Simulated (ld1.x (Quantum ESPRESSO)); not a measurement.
## BLYP RRKJ dataset for Ba, scalar-relativistic all-electron reference.

Ba, norm-conserving RRKJ (Kleinman–Bylander form), made with ld1.x (Quantum ESPRESSO) 7.5 (BLYP, scalar-relativistic). Core [Xe], reference 5d0 6s1.5 6p0.5. Waves: 6p (bound): rc 4.20 bohr; 5d (bound, empty): rc 2.75 bohr; 4f channel at 0.1 Ry: rc 3.75 bohr; 6s (bound): rc 4.20 bohr. Local part: the s channel. Core correction: none.

All-electron outer shells of the reference configuration (BLYP, scalar-relativistic, ld1.x):

| shell | level (eV) | outermost node (bohr) | outermost maximum (bohr) |
| --- | --- | --- | --- |
| 5s | -34.01 | 0.80 | 1.47 |
| 5p | -19.04 | 0.86 | 1.67 |
| 6s | -3.40 | 1.96 | 4.00 |
| 5d | -2.28 | 1.00 | 2.49 |
| 6p | -1.32 | 2.35 | 5.40 |

Question: Does the generator finish with these settings?

Answer: No. ld1.x (Quantum ESPRESSO) 7.5 stopped with "compute_chi: n is too large": the Bessel-function wave could not be built (negative determinant in compute_phi), and the routine for χ then failed on it.

The calculation behind this lasted 0.12 s of wall time on one thread (processor not recorded).
